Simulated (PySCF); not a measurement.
PySCF was given this input for SbF3 with one Sb–F bond stretched to 1.6 times its length. The run is spin-restricted (closed shell), and no broken-symmetry solution was tried:
```python
from pyscf import gto, scf, dft

mol = gto.Mole()
mol.atom = '''
    Sb    0.00179571   -0.00268353    0.40263206
    F    -1.26106459   -0.92708194   -0.76113086
    F    -0.29195643    2.49806367   -1.44056496
    F     1.43268829   -0.61799484   -0.77108473
'''
mol.basis = 'def2-svp'
mol.ecp = {'Sb': 'def2-svp'}
mol.verbose = 4
mol.build()

mf = dft.RKS(mol)
mf.xc = 'pbe0'
mf.kernel()
mf.analyze()
```

Q: What number of basis functions does PBE0/def2-SVP (PySCF) give?

A: 68

Q: Predict the total energy from PBE0/def2-SVP.

A: -539.1826 Eh

Q: What is the computed HOMO energy (PBE0/def2-SVP)?

A: -7.65 eV

Q: Estimate the HOMO-LUMO gap that PBE0/def2-SVP returns for this input.

A: 2.83 eV
